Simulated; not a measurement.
`[SnH3][CH2]C1=CC1` + `O=CO` → `O=C[O][SnH3]` + `CC1=CC1`  (ligand exchange at the Sn–C bond)

Program: an electronic-structure code. Geometries: PBE0-D4/def2-TZVP. ΔE: electronic, gas phase. CBS: MP2 limit from def2 TZ/QZ plus the TZ coupled-cluster correction, frozen cores. This one scheme is used for every species. DFT in def2-TZVPP. Elements past krypton have def2 core potentials. For Sn outer-core shells are correlated without core-valence functions, which leaves a few kJ/mol of doubt a bond. Each species was taken in one conformer, which may not be the lowest.

`[SnH3][CH2]C1=CC1`:

```xyz
13

Sn   -1.203   -0.794   -1.504
C    -0.257   -1.028    0.435
C     0.372    0.221    0.831
C     0.398    1.331    1.493
C     1.538    1.119    0.545
H    -1.970   -2.263   -1.922
H    -0.026   -0.411   -2.677
H    -2.355    0.459   -1.401
H    -1.028   -1.343    1.141
H     0.476   -1.829    0.321
H    -0.047    2.006    2.203
H     2.525    0.851    0.928
H     1.576    1.680   -0.392
```

`O=CO`:

Cartesian coordinates in Å:
```
O -0.429 0.492 1.165
C -0.056 -0.263 0.319
O 0.269 0.080 -0.929
H 0.071 -1.347 0.451
H 0.144 1.038 -1.006
```

`O=C[O][SnH3]`:

Z-matrix (Å, degrees):
```
Sn
C 1 2.738
O 1 2.055 2 27.0
H 1 1.695 2 95.7 3 -121.4
H 1 1.705 2 123.6 3 0.0
H 1 1.695 2 95.7 3 121.4
O 2 1.213 1 77.9 3 180.0
H 2 1.100 1 159.4 3 -0.0
```

`CC1=CC1`:

Z-matrix (Å, degrees):
```
C
C 1 1.466
H 1 1.091 2 111.7
H 1 1.094 2 110.4 3 121.1
H 1 1.094 2 110.4 3 -121.1
C 2 1.289 1 152.0 3 0.0
C 2 1.499 1 143.5 3 -180.0
H 6 1.077 2 150.1 1 0.0
H 7 1.092 2 119.7 1 -74.1
H 7 1.092 2 119.7 1 74.1
```

CCSD(T)/CBS gives -0.63 eV.

(1) Another level gave -0.67 eV. Which?
A. PBE/def2-TZVPP
B. r2SCAN/def2-TZVPP
C. HF/def2-TZVPP
D. MP2/def2-TZVPP

Largest T1 diagnostic among the species: 0.017.

Answers

(1) B. r2SCAN -0.67, PBE -0.60, HF/def2-TZVPP -0.73, MP2/def2-TZVPP -0.54 eV.

The D4 term adds +0.04 eV with B3LYP and +0.03 eV with PBE0; it sums over pairs of atoms, weighted by their polarisabilities, and B3LYP, whose exchange is more repulsive, gets the larger term. In def2-TZVPP, CCSD(T) changes the Hartree–Fock value by +0.15 eV (the triples alone add +0.00 eV) and MP2 changes it by +0.19 eV.

B3LYP here is the variant with VWN-RPA as its local correlation; programs differ in this.

CCSD(T)/CBS has its own doubt, a few kJ/mol and more with outer-core shells, so smaller differences from it don't rank the levels.

Wall-clock times of runs on species here (5 to 13 atoms): PBE0-D4/def2-TZVPP single point (4 runs), 1.6 to 3.9 s each on 2 to 4 threads, plus one NVIDIA H100 GPU for one of the runs; PBE0-D4/def2-TZVP relaxation (4 runs), 7 to 49 s each on 2 to 4 threads, plus one NVIDIA H100 GPU for one of the runs; CCSD(T)/def2-TZVPP single point (4 runs), 3.6 s to 2.8 min each on 2 to 4 threads, plus one NVIDIA H100 GPU for one of the runs; PBE0-D4/def2-TZVP vibrational analysis (3 runs), 51 s to 2.4 min each on 2 to 4 threads. They ran on various AMD EPYC and Arm Neoverse processors. The hosts and some GPUs were shared with other jobs. The program was a development build.
